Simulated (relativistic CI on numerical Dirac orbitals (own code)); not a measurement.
**Lv78+: computed level list**

Method of calculation: Dirac-Coulomb-Breit CI, orbitals from a KLI potential per configuration, model QED (radiative potential, 1s self-energy scaled to tabulated hydrogen-like ionisation energies up to Z = 110 and extrapolated), unscaled Slater integrals (own radial code, finite nucleus).

CI space (outside the closed core [Ar] 3d10): 4s2.4p6.4d2, 4s2.4p6.4d.4f, 4s2.4p5.4d3, 4s2.4p5.4d2.4f, 4s.4p6.4d3, 4s.4p6.4d2.4f, 4s2.4p6.4f.5s, 4s2.4p6.4d.5s, 4s2.4p6.4d.5p, 4s2.4p6.4f2, 4s2.4p5.4f3, 4s.4p6.4f3, 4s2.4p6.4f.5p, 4s2.4p5.4f2.5p, 4s.4p6.4f2.5p. Double excitations out of closed p, d and f shells are left out; levels of such configurations are missing from the list, as are those of other unlisted configurations, and high levels can miss mixing partners.

The lowest level is 4s2.4p6.4d2 3F_2, with 69 % of that term; Hund's rules for 4s2.4p6.4d2 give 3F with J = 2, in agreement.

| No. | Configuration | Term | J | E (10³ cm⁻¹) | % | Next component (%) | jj configuration (%) |
| --- | --- | --- | --- | --- | --- | --- | --- |
| 1 | 4s2.4p6.4d2 | 3F | 2 | 0.0 | 69 | 27 1D | 4d3/2^2 (100) |
| 2 | 4s2.4p6.4d2 | 3P | 0 | 145.1 | 63 | 37 1S | 4d3/2^2 (100) |
| 3 | 4s2.4p6.4d2 | 3F | 3 | 1531.7 | 100 |  | 4d3/2 4d5/2 (100) |
| 4 | 4s2.4p6.4d2 | 3P | 2 | 1592.3 | 50 | 26 1D | 4d3/2 4d5/2 (100) |
| 5 | 4s2.4p6.4d2 | 1G | 4 | 1618.0 | 77 | 22 3F | 4d3/2 4d5/2 (100) |
| 6 | 4s2.4p6.4d2 | 3P | 1 | 1618.7 | 100 |  | 4d3/2 4d5/2 (100) |
| 7 | 4s2.4p5.4d3 | 3D° | 2 | 2653.9 | 28 | 15 5F° | 4p3/2^3 4d3/2^3 (99) |
| 8 | 4s2.4p5.4d3 | 3P° | 1 | 2706.3 | 25 | 23 3D° | 4p3/2^3 4d3/2^3 (99) |
| 9 | 4s2.4p5.4d3 | 3P° | 0 | 2708.5 | 52 | 39 5D° | 4p3/2^3 4d3/2^3 (100) |
| 10 | 4s2.4p5.4d3 | 3F° | 3 | 2725.6 | 26 | 18 3G° | 4p3/2^3 4d3/2^3 (100) |
| 11 | 4s2.4p6.4d2 | 3F | 4 | 3111.9 | 77 | 22 1G | 4d5/2^2 (100) |
| 12 | 4s2.4p6.4d2 | 1D | 2 | 3164.9 | 48 | 45 3P | 4d5/2^2 (100) |
| 13 | 4s2.4p6.4d2 | 1S | 0 | 3308.7 | 63 | 37 3P | 4d5/2^2 (100) |
| 14 | 4s2.4p5.4d3 | 5F° | 3 | 4113.3 | 36 | 23 3D° | 4p3/2^3 4d3/2^2 4d5/2 (99) |
| 15 | 4s2.4p5.4d3 | 3P° | 2 | 4155.0 | 22 | 22 5S° | 4p3/2^3 4d3/2^2 4d5/2 (99) |
| 16 | 4s2.4p5.4d3 | 5G° | 4 | 4156.8 | 30 | 24 3F° | 4p3/2^3 4d3/2^2 4d5/2 (100) |
| 17 | 4s2.4p5.4d3 | 5D° | 1 | 4198.1 | 40 | 33 3D° | 4p3/2^3 4d3/2^2 4d5/2 (100) |
| 18 | 4s2.4p5.4d3 | 5D° | 2 | 4198.9 | 37 | 28 3F° | 4p3/2^3 4d3/2^2 4d5/2 (99) |
| 19 | 4s2.4p5.4d3 | 3G° | 5 | 4212.7 | 34 | 33 3H° | 4p3/2^3 4d3/2^2 4d5/2 (99) |
| 20 | 4s2.4p5.4d3 | 3H° | 6 | 4214.6 | 41 | 27 3I° | 4p3/2^3 4d3/2^2 4d5/2 (100) |
| 21 | 4s2.4p5.4d3 | 5D° | 0 | 4216.1 | 42 | 38 3P° | 4p3/2^3 4d3/2^2 4d5/2 (99) |
| 22 | 4s2.4p5.4d3 | 3F° | 4 | 4218.3 | 27 | 23 3H° | 4p3/2^3 4d3/2^2 4d5/2 (99) |
| 23 | 4s2.4p5.4d3 | 3G° | 3 | 4220.4 | 43 | 18 3F° | 4p3/2^3 4d3/2^2 4d5/2 (99) |
| 24 | 4s2.4p5.4d3 | 3G° | 4 | 4268.7 | 34 | 25 3F° | 4p3/2^3 4d3/2^2 4d5/2 (100) |
| 25 | 4s2.4p5.4d3 | 3D° | 2 | 4279.8 | 33 | 25 5D° | 4p3/2^3 4d3/2^2 4d5/2 (99) |
| 26 | 4s2.4p5.4d3 | 3S° | 1 | 4281.4 | 31 | 26 3P° | 4p3/2^3 4d3/2^2 4d5/2 (99) |
| 27 | 4s2.4p5.4d3 | 3G° | 3 | 4298.3 | 28 | 24 3F° | 4p3/2^3 4d3/2^2 4d5/2 (99) |
| 28 | 4s2.4p5.4d3 | 1H° | 5 | 4330.0 | 33 | 31 3G° | 4p3/2^3 4d3/2^2 4d5/2 (100) |
| 29 | 4s2.4p5.4d3 | 3G° | 3 | 4348.7 | 36 | 25 4s2.4p6.4d.4f 3G° | 4p3/2^3 4d3/2^2 4d5/2 (64) |
| 30 | 4s2.4p5.4d3 | 3F° | 4 | 4393.7 | 45 | 18 3G° | 4p3/2^3 4d3/2^2 4d5/2 (99) |
| 31 | 4s2.4p5.4d3 | 3F° | 2 | 4397.8 | 29 | 20 4s2.4p6.4d.4f 3F° | 4p3/2^3 4d3/2^2 4d5/2 (66) |
| 32 | 4s2.4p5.4d3 | 3P° | 2 | 4427.9 | 29 | 23 1D° | 4p3/2^3 4d3/2^2 4d5/2 (89) |
| 33 | 4s2.4p5.4d3 | 3D° | 3 | 4493.6 | 47 | 18 1F° | 4p3/2^3 4d3/2^2 4d5/2 (99) |
| 34 | 4s2.4p5.4d3 | 3D° | 1 | 4530.0 | 24 | 19 1P° | 4p3/2^3 4d3/2^2 4d5/2 (59) |
| 35 | 4s2.4p6.4d.4f | 3H° | 4 | 4557.6 | 82 | 15 1G° | 4d3/2 4f5/2 (99) |
| 36 | 4s2.4p5.4d3 | 3D° | 1 | 4567.1 | 42 | 17 5F° | 4p3/2^3 4d3/2^2 4d5/2 (98) |
| 37 | 4s2.4p6.4d.4f | 3F° | 2 | 4796.3 | 32 | 24 4s2.4p5.4d3 3F° | 4d3/2 4f5/2 (55) |
| 38 | 4s2.4p6.4d.4f | 3G° | 3 | 4972.0 | 47 | 20 4s2.4p5.4d3 3G° | 4d3/2 4f5/2 (62) |
| 39 | 4s2.4p6.4d.4f | 3D° | 1 | 5038.5 | 25 | 21 1P° | 4d3/2 4f5/2 (58) |
| 40 | 4s2.4p6.4d.4f | 3G° | 4 | 5113.2 | 40 | 26 1G° | 4d3/2 4f7/2 (95) |
| 41 | 4s2.4p6.4d.4f | 3F° | 3 | 5157.0 | 44 | 34 3D° | 4d3/2 4f7/2 (94) |
| 42 | 4s2.4p6.4d.4f | 3H° | 5 | 5187.1 | 58 | 27 1H° | 4d3/2 4f7/2 (94) |
| 43 | 4s2.4p6.4d.4f | 3P° | 2 | 5215.1 | 51 | 31 3D° | 4d3/2 4f7/2 (93) |
| 44 | 4s2.4p5.4d3 | 5F° | 4 | 5651.0 | 31 | 26 5D° | 4p3/2^3 4d3/2 4d5/2^2 (99) |
| 45 | 4s2.4p5.4d3 | 5G° | 5 | 5692.8 | 50 | 19 5F° | 4p3/2^3 4d3/2 4d5/2^2 (99) |
| 46 | 4s2.4p5.4d3 | 3D° | 2 | 5698.2 | 32 | 28 3F° | 4p3/2^3 4d3/2 4d5/2^2 (99) |
| 47 | 4s2.4p5.4d3 | 5G° | 6 | 5722.7 | 46 | 23 3I° | 4p3/2^3 4d3/2 4d5/2^2 (100) |
| 48 | 4s2.4p5.4d3 | 3P° | 1 | 5765.4 | 60 | 20 5D° | 4p3/2^3 4d3/2 4d5/2^2 (99) |
| 49 | 4s2.4p5.4d3 | 3I° | 7 | 5766.2 | 100 |  | 4p3/2^3 4d3/2 4d5/2^2 (100) |
| 50 | 4s2.4p5.4d3 | 3G° | 4 | 5767.9 | 27 | 26 3F° | 4p3/2^3 4d3/2 4d5/2^2 (99) |
| 51 | 4s2.4p5.4d3 | 3G° | 3 | 5770.8 | 24 | 24 1F° | 4p3/2^3 4d3/2 4d5/2^2 (99) |
| 52 | 4s2.4p5.4d3 | 3G° | 5 | 5776.8 | 38 | 31 3H° | 4p3/2^3 4d3/2 4d5/2^2 (99) |
| 53 | 4s2.4p5.4d3 | 3D° | 2 | 5787.0 | 31 | 17 5P° | 4p3/2^3 4d3/2 4d5/2^2 (97) |
| 54 | 4s2.4p5.4d3 | 3D° | 3 | 5812.7 | 37 | 27 5D° | 4p3/2^3 4d3/2 4d5/2^2 (98) |
| 55 | 4s2.4p5.4d3 | 3F° | 4 | 5834.7 | 35 | 17 3G° | 4p3/2^3 4d3/2 4d5/2^2 (94) |
| 56 | 4s2.4p5.4d3 | 3F° | 3 | 5846.3 | 39 | 28 3D° | 4p3/2^3 4d3/2 4d5/2^2 (98) |
| 57 | 4s2.4p5.4d3 | 1G° | 4 | 5849.7 | 28 | 27 3G° | 4p3/2^3 4d3/2 4d5/2^2 (88) |
| 58 | 4s2.4p5.4d3 | 3G° | 5 | 5850.3 | 59 | 19 1H° | 4p3/2^3 4d3/2 4d5/2^2 (93) |
| 59 | 4s2.4p5.4d3 | 3H° | 6 | 5850.6 | 69 | 24 1I° | 4p3/2^3 4d3/2 4d5/2^2 (100) |
| 60 | 4s2.4p5.4d3 | 3D° | 1 | 5856.0 | 55 | 16 1P° | 4p3/2^3 4d3/2 4d5/2^2 (100) |
| 61 | 4s2.4p5.4d3 | 3P° | 0 | 5870.2 | 76 | 21 5D° | 4p3/2^3 4d3/2 4d5/2^2 (97) |
| 62 | 4s2.4p5.4d3 | 3F° | 2 | 5899.1 | 42 | 40 1D° | 4p3/2^3 4d3/2 4d5/2^2 (99) |
| 63 | 4s2.4p5.4d3 | 3F° | 4 | 5939.5 | 37 | 34 3G° | 4p3/2^3 4d3/2 4d5/2^2 (85) |
| 64 | 4s2.4p6.4d.4f | 3F° | 3 | 5956.6 | 20 | 18 4s2.4p5.4d3 3G° | 4p3/2^3 4d3/2 4d5/2^2 (67) |
| 65 | 4s2.4p5.4d3 | 3D° | 2 | 5968.5 | 24 | 20 4s2.4p6.4d.4f 3D° | 4p3/2^3 4d3/2 4d5/2^2 (60) |
| 66 | 4s2.4p5.4d3 | 1H° | 5 | 5983.5 | 35 | 34 3G° | 4p3/2^3 4d3/2 4d5/2^2 (82) |
| 67 | 4s2.4p5.4d3 | 3F° | 3 | 6000.8 | 37 | 19 3G° | 4p3/2^3 4d3/2 4d5/2^2 (86) |
| 68 | 4s2.4p5.4d3 | 3D° | 1 | 6023.7 | 38 | 36 3P° | 4p3/2^3 4d3/2 4d5/2^2 (98) |
| 69 | 4s2.4p5.4d3 | 3D° | 1 | 6029.8 | 29 | 22 3P° | 4p3/2^3 4d3/2 4d5/2^2 (60) |
| 70 | 4s2.4p5.4d3 | 3P° | 0 | 6031.9 | 53 | 36 4s2.4p6.4d.4f 3P° | 4p3/2^3 4d3/2 4d5/2^2 (64) |

Energies count from the lowest computed level; ° marks odd parity. Filled j subshells are mostly left out of the jj labels.

The mean weight of the leading LS term, summed over parents, in these 70 levels is 44 %, and that of the leading jj configuration (from the same eigenvectors) 92 %, so jj coupling describes them better and the LS labels are nominal.

At this charge energies of transitions that change n are usually good to better than 1 %, and those within a shell (Δn = 0) to a few per cent.

LS names give the leading component of a level, which can be under half, so a name can repeat, a term be missing and a line seem to break the LS rules.

The run behind this took 1.1 s of wall time on one thread of Intel Xeon 6975P-C (Granite Rapids). The host was shared with other jobs, which can slow a run.
